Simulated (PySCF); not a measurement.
C6H15Ge, doublet, at a GFN2-xTB geometry.

The PySCF input:
```python
from pyscf import gto, scf

mol = gto.Mole()
mol.atom = '''
    C    -1.57145872   -2.22150581    0.50969305
    C    -0.91245259   -1.81003440   -0.79572773
    Ge    0.12284013   -0.04244397   -0.62153642
    C    -1.27114751    1.29773669    0.07701204
    C    -0.71820881    2.68061609    0.36771047
    C     1.39590716   -0.35918176    0.96575665
    C     2.63117550    0.52419284    0.98083164
    H    -2.06971566   -3.18549676    0.39762252
    H    -0.83442010   -2.31321421    1.30514925
    H    -2.31784538   -1.49110771    0.81428645
    H    -0.21367059   -2.58178824   -1.12011506
    H    -1.66357524   -1.70263136   -1.57837238
    H    -2.08559551    1.36184177   -0.64482459
    H    -1.66887252    0.85558435    0.99195532
    H     0.07903594    2.62772987    1.10646475
    H    -1.49685001    3.33713303    0.75788393
    H    -0.31609015    3.13257028   -0.53717094
    H     0.80258919   -0.18947991    1.86580780
    H     1.69259015   -1.40829896    0.94840887
    H     2.35619036    1.57694453    0.98932034
    H     3.24136662    0.34191919    0.09825833
    H     3.24108864    0.32555962    1.86283402
'''
mol.basis = 'sto-3g'
mol.spin = 1
mol.verbose = 4
mol.build()

mf = scf.UHF(mol)
mf.kernel()
```

**Question.** Estimate the Mulliken (on the basis functions themselves) charges in atom order that HF/STO-3G (PySCF) returns for this input.

**Answer.** C1 -0.18, C2 -0.24, Ge3 0.54, C4 -0.24, C5 -0.18, C6 -0.24, C7 -0.18, H8 0.05, H9 0.05, H10 0.05, H11 0.04, H12 0.04, H13 0.04, H14 0.04, H15 0.05, H16 0.05, H17 0.05, H18 0.04, H19 0.04, H20 0.05, H21 0.05, H22 0.05

**Question.** Estimate the total energy that HF/STO-3G returns for this input.

**Answer.** -2284.9278 Eh

**Question.** What <S^2> does HF/STO-3G give?

**Answer.** 0.751

**Question.** Estimate the nuclear repulsion energy that HF/STO-3G returns for this input.

**Answer.** 556.3309 Eh

**Question.** What HOMO energy does HF/STO-3G give?

**Answer.** -6.40 eV

**Question.** Give the dipole moment at the level HF/STO-3G.

**Answer.** 0.98 D

These values belong to the state on which the SCF converged, which isn't shown to be the lowest.
